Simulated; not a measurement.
Reactions of `CB(O)[SiH3]`.

Gas-phase electronic energies from the program, PBE0-D4/def2-TZVP geometries. CCSD(T)/CBS is the MP2 limit (def2-TZVPP, def2-QZVPP) plus CCSD(T) − MP2 in def2-TZVPP, frozen cores. This one scheme is used for every species. DFT in def2-TZVPP. For Se outer-core shells are correlated without core-valence functions, which leaves a few kJ/mol of doubt a bond. Scalar relativity is left out up to krypton. Each species was taken in one conformer, which may not be the lowest.

```tsv
reaction	MP2/CBS(def2) (kcal/mol)	PBE-D4 (kcal/mol)	CCSD(T)/CBS(def2) (kcal/mol)
`CB(O)[SiH3]` + `O[SiH](F)[SeH]` → `F[SiH]([SeH])O[SiH3]` + `CBO`	-31.7	-23.2	-29.9
`CB(O)[SiH3]` + `BS` → `CB([SiH3])BS` + H₂O	33.2	31.4	33.0
`CB(O)[SiH3]` + disilane → `CB(O)[SiH2][SiH3]` + SiH₄	-2.1	-1.8	-1.7
`CB(O)[SiH3]` + `FCCl` → `OB([SiH3])C(F)Cl` + CH₄	0.4	0.0	0.4
`CB(O)[SiH3]` + `[OH][AlH][SiH3]` → `[SiH3][O][AlH][SiH3]` + `CBO`	-33.1	-25.2	-31.4
`CB(O)[SiH3]` + `[NH2][Al]([NH2])[OH]` → `C[O][Al]([NH2])[NH2]` + `OB[SiH3]`	29.3	27.3	27.6
```

Largest T1 diagnostic: 0.015, for `BS`.

Wall-clock times of runs on species here: PBE0-D4/def2-TZVP vibrational analysis (14 runs), 0.8 s to 3.1 min each. They ran on 2 to 4 threads of various AMD EPYC, Arm Neoverse and Intel Xeon processors (where recorded). Some shared hosts; development build.
